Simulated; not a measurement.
Coupled-cluster diagnostics for GeC4⁺ (the lowest doublet isomer of a short search).

Geometry of the doublet (B3LYP-D4/def2-SVP):

```xyz
5

Ge    1.377   -2.074    1.710
C    -0.654    0.985   -0.812
C    -0.039    0.058   -0.049
C    -1.213    1.830   -1.505
C     0.529   -0.799    0.656
```

Correlated methods freeze 13 core orbitals; core or outer-core shells of Ge are correlated, in sets that lack core-valence functions. The structure comes from a short search, and lower isomers may exist.

Estimate the CCSD(T) correlation energy, the shares of MP2 and (T), T1 and the reference's ⟨S²⟩ for: charge 1, doublet, own geometry in def2-TZVPP; and the rough time on 4 threads of Intel Xeon 6975P-C on a shared host.


| state | basis | correlation (eV) | MP2 share (%) | (T) share (%) | T1 | ⟨S²⟩ (pure) | wall time | remarks |
| --- | --- | --- | --- | --- | --- | --- | --- | --- |
| charge 1, doublet, own geometry | def2-TZVPP | -20.732 | 86.5 | 5.9 | 0.061 | 1.96 (0.75) | 43 s | flagged by the program, large T1, spin-contaminated |
Customary marks for T1 are 0.02 (closed shells), 0.045 (open shells) and about 0.05 (3d metals). T1 exceeds 0.02 in 1 of 1 rows and 0.045 in 1; the higher it lies, the less the single-reference result can be trusted.
